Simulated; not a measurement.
Pu XVI, 79 electrons, occupied as [Xe] 4f14 5d10 6s1.

Method: non-relativistic Kohn-Sham, LDA (Slater exchange, Perdew-Wang correlation), spin-unpolarised, spherical densities, point nucleus; relativity is left out, which matters for an element this heavy; computed with a radial shooting solver on a logarithmic mesh with Libxc functionals.

Energy parts (Ry):
| part | energy |
|---|---|
| total | -53884.1741 |
| kinetic | 53870.6234 |
| electron-nucleus | -126285.3837 |
| Hartree | 19390.9999 |
| exchange-correlation | -860.4137 |

Orbitals (lengths in bohr, moments of r in powers of bohr; r(max) is where P^2 peaks; r(90%) holds 90 % of the orbital's charge):
| orbital | occ. | eigenvalue (Ry) | r(max) | <r> | r(90%) | <r^2> |
|---|---|---|---|---|---|---|
| 1s | 2 | -7735.992 | 0.01069 | 0.01609 | 0.0286 | 0.0003459 |
| 2s | 2 | -1363.890 | 0.05778 | 0.06729 | 0.103 | 0.005302 |
| 2p | 6 | -1321.460 | 0.04469 | 0.05671 | 0.0914 | 0.003889 |
| 3s | 2 | -360.7264 | 0.1560 | 0.1673 | 0.243 | 0.03184 |
| 3p | 6 | -339.8205 | 0.1460 | 0.1585 | 0.235 | 0.02900 |
| 3d | 10 | -300.6344 | 0.1137 | 0.1372 | 0.211 | 0.02189 |
| 4s | 2 | -106.2303 | 0.3391 | 0.3554 | 0.505 | 0.1419 |
| 4p | 6 | -96.50631 | 0.3355 | 0.3542 | 0.509 | 0.1420 |
| 4d | 10 | -78.32654 | 0.3224 | 0.3493 | 0.514 | 0.1400 |
| 4f | 14 | -53.09535 | 0.2717 | 0.3337 | 0.513 | 0.1295 |
| 5s | 2 | -37.56132 | 0.6877 | 0.7155 | 1.00 | 0.5702 |
| 5p | 6 | -33.65220 | 0.7057 | 0.7397 | 1.04 | 0.6115 |
| 5d | 10 | -26.69708 | 0.7478 | 0.7984 | 1.14 | 0.7173 |
| 6s | 1 | -18.11101 | 1.314 | 1.326 | 1.83 | 1.946 |
| 6p | 0 | -16.54653 | 1.377 | 1.390 | 1.92 | 2.142 |
| 7s | 0 | -10.78828 | 2.222 | 2.141 | 2.92 | 5.078 |

The highest occupied level is 6s at -246.41 eV. For comparison, the ionisation energy in NIST's Atomic Spectra Database is 278 eV (theoretical). In exact Kohn-Sham theory the highest level is minus the ionisation energy; the functional's error, spin-orbit coupling or QED terms that a run lacks, the filling of open shells and the uncertainty of a tabulated value can all part the two. Virial ratio -V/T = 2.00025.

Beside tabulated values, note that spin-unpolarised runs miss the spin-polarisation part of the exchange energy of open shells.

Run time: the run behind this took 0.14 s of wall time on one thread (processor not recorded).
